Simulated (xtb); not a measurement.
xtb was given this input:
```
$ xtb mol.xyz --gfn 2 --chrg -1 --opt vtight --json

# file mol.xyz
7

C     -0.60167559     0.59959288     0.05653608
O     -0.37361666     1.82185990     0.03258641
O     -1.80343678     0.05832269     0.04417046
C      0.51419479    -0.43609484     0.00286134
H      1.47600470     0.01019105     0.00220026
H      0.36500907    -1.06812827     0.86908878
H      0.39114629    -1.03906254    -0.85263414
```

**Question.** What does this run give for the total energy at the end of the optimisation, HOMO-LUMO gap?

**Answer.** 
The total energy at the end of the optimisation comes out as -14.166156 Ha. The HOMO-LUMO gap is 5.33 eV.
